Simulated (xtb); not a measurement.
Someone meant to run GFN2-xTB (xtb 6.7.1) on C$_{6}$H$_{7}$, charge +1, singlet, at a GFN2-xTB geometry (a state made from the parent by changing its charge).

xtb was given this input:
```
$ xtb mol.xyz --gfn 2 --chrg 1 --uhf 0 --json

# file mol.xyz
13

C    -0.01515903   -1.21919119   -0.24620081
C     1.22176268   -0.94216196   -0.24474904
C     1.29338382    0.57718316   -0.19479890
C     0.24647538    1.28980862    0.18217952
C    -1.07919537    0.70105320
C    -1.31864262   -0.71740437   -0.14373502
H     2.13142724   -1.50738160   -0.28876970
H     2.26012098    0.96916819   -0.46559405
H     0.34344149    2.35908445    0.32018135
H    -1.89358271    1.33284049    0.16184182
H    -1.16426677    0.65055858    1.61181948
H    -1.81210227   -0.65192459   -1.11806823
H    -1.95678691   -1.28807024    0.53494007
```

What the program printed (banner, timings and long lists left out):

```
########################################################################
[ERROR] Program stopped due to fatal error
-2- reading geometry input 'mol.xyz' failed
-1- Error: Could not parse coordinates from xyz file
 --> mol.xyz:7:31
  |
7 | C    -1.07919537    0.70105320
  |                               ^ expected real value
  |
########################################################################
```

Problem. Diagnose this run.

Solution. The z coordinate of atom 5 was lost. The program stops before any SCF cycle: `-1- Error: Could not parse coordinates from xyz file`. Mend: give three coordinates.
```diff
-C    -1.07919537    0.70105320
+C     -1.07919537     0.70105320     0.52124576
```
The mended run converges to -15.85192 Eh.
